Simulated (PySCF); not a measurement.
[Mo(NMe)Cl4]-, CH₃Cl₄MoN (charge -1 and doublet state).
Bonds: Mo1–N2, Mo1–Cl7, Mo1–Cl8, Mo1–Cl9, Mo1–Cl10, N2–C3. Hydrogens: H4, H5, H6 on C3.

Computed by this run: PBE0-D3(BJ)/def2-SVP geometry optimisation, gas phase, def2 core potentials past Kr in PySCF; unrestricted, density fitting, grid level 1; the optimiser is geomeTRIC in internal coordinates, started from a GFN2-xTB structure with every atom displaced at random (about 0.03 Å).

Step 7: E = -54494.0056 eV
```
atom  x, y, z in Å  |  force x, y, z in eV/Å
Mo1     0.1398   -0.0709   -1.3019   -0.145   0.129   0.379
N2      0.0017    0.0137    0.3714    0.011   0.131  -0.211
C3     -0.1489    0.0712    1.7631    0.333  -0.013   0.062
H4     -1.1979    0.2441    2.0322   -0.250   0.005   0.059
H5      0.1926   -0.8722    2.2256   -0.072  -0.020  -0.001
H6      0.4587    0.8906    2.1884   -0.026   0.019  -0.032
Cl7     2.4924   -0.0564   -1.6493    0.011  -0.068  -0.059
Cl8     0.1631    2.2075   -2.0086    0.017  -0.086  -0.022
Cl9    -2.1432   -0.0823   -1.9841    0.084  -0.071  -0.066
Cl10    0.1663   -2.4219   -1.6325    0.037  -0.025  -0.108
```

Step 8: E = -54494.0149 eV
```
atom  x, y, z in Å  |  force x, y, z in eV/Å
Mo1     0.1316   -0.0710   -1.2932   -0.082   0.071   0.207
N2     -0.0106    0.0178    0.3802    0.006   0.069  -0.115
C3     -0.1448    0.0773    1.7751    0.177  -0.005   0.032
H4     -1.1950    0.2462    2.0562   -0.139   0.006   0.031
H5      0.1987   -0.8658    2.2363   -0.039  -0.007  -0.001
H6      0.4629    0.9010    2.1910   -0.015   0.012  -0.019
Cl7     2.4864   -0.0701   -1.6373    0.010  -0.038  -0.028
Cl8     0.1668    2.1977   -2.0158    0.009  -0.049  -0.015
Cl9    -2.1418   -0.0966   -2.0033    0.052  -0.040  -0.045
Cl10    0.1704   -2.4132   -1.6847    0.020  -0.020  -0.046
```

Step 9: E = -54494.0127 eV
```
atom  x, y, z in Å  |  force x, y, z in eV/Å
Mo1     0.1356   -0.0700   -1.2957   -0.102   0.094   0.280
N2     -0.0040    0.0187    0.3780    0.005   0.092  -0.178
C3     -0.1474    0.0745    1.7714    0.249  -0.006   0.046
H4     -1.1976    0.2448    2.0463   -0.179   0.002   0.044
H5      0.1960   -0.8693    2.2315   -0.062  -0.016  -0.001
H6      0.4606    0.8947    2.1941   -0.024   0.020  -0.026
Cl7     2.4884   -0.0646   -1.6497    0.006  -0.051  -0.035
Cl8     0.1645    2.2012   -2.0138    0.013  -0.056  -0.017
Cl9    -2.1395   -0.0905   -1.9990    0.065  -0.052  -0.047
Cl10    0.1681   -2.4162   -1.6586    0.029  -0.027  -0.067
```

Step 10: E = -54494.0153 eV
```
atom  x, y, z in Å  |  force x, y, z in eV/Å
Mo1     0.1350   -0.0697   -1.2924   -0.083   0.081   0.208
N2     -0.0049    0.0221    0.3811    0.002   0.071  -0.135
C3     -0.1473    0.0758    1.7753    0.185   0.004   0.036
H4     -1.1992    0.2459    2.0513   -0.116  -0.008   0.030
H5      0.1962   -0.8688    2.2337   -0.062  -0.014  -0.001
H6      0.4607    0.8957    2.1980   -0.023   0.023  -0.020
Cl7     2.4867   -0.0683   -1.6572    0.001  -0.045  -0.021
Cl8     0.1643    2.1990   -2.0131    0.012  -0.042  -0.013
Cl9    -2.1357   -0.0939   -2.0064    0.057  -0.043  -0.034
Cl10    0.1689   -2.4146   -1.6660    0.027  -0.027  -0.049
```

**Question.** Estimate the geometry and energy of step 11. (The exact step hangs on the optimiser's Hessian estimate; all steps are aligned on step 10, rigid shifts and turns removed.)

**Answer.** E = -54494.0172 eV, largest force 0.151 eV/Å
```
atom  x, y, z in Å  |  force x, y, z in eV/Å
Mo1     0.1369   -0.0722   -1.2894   -0.079   0.079   0.102
N2     -0.0047    0.0228    0.3827    0.012   0.039  -0.034
C3     -0.1486    0.0788    1.7775    0.107   0.017   0.024
H4     -1.2032    0.2496    2.0522   -0.043  -0.016   0.010
H5      0.1933   -0.8651    2.2382   -0.057  -0.014  -0.001
H6      0.4587    0.8997    2.1987   -0.023   0.024  -0.015
Cl7     2.4861   -0.0745   -1.6713    0.001  -0.036  -0.005
Cl8     0.1656    2.1985   -2.0007    0.010  -0.032  -0.020
Cl9    -2.1323   -0.0990   -2.0046    0.049  -0.035  -0.032
Cl10    0.1728   -2.4153   -1.6789    0.022  -0.027  -0.030
```

The energy changes by -0.0019 eV. The first-order estimate −F·Δx gives -0.0022 eV and the mean of the old and new forces, exact on a quadratic surface, -0.0016 eV. The step makes an angle of 78° with the force vector and moves no atom by more than 0.015 Å.

The cost below is that of the whole optimisation. Time: 7.7 min wall; peak memory 0.73 GiB. Hardware: Arm Neoverse V1, one thread, no GPU, shared host.
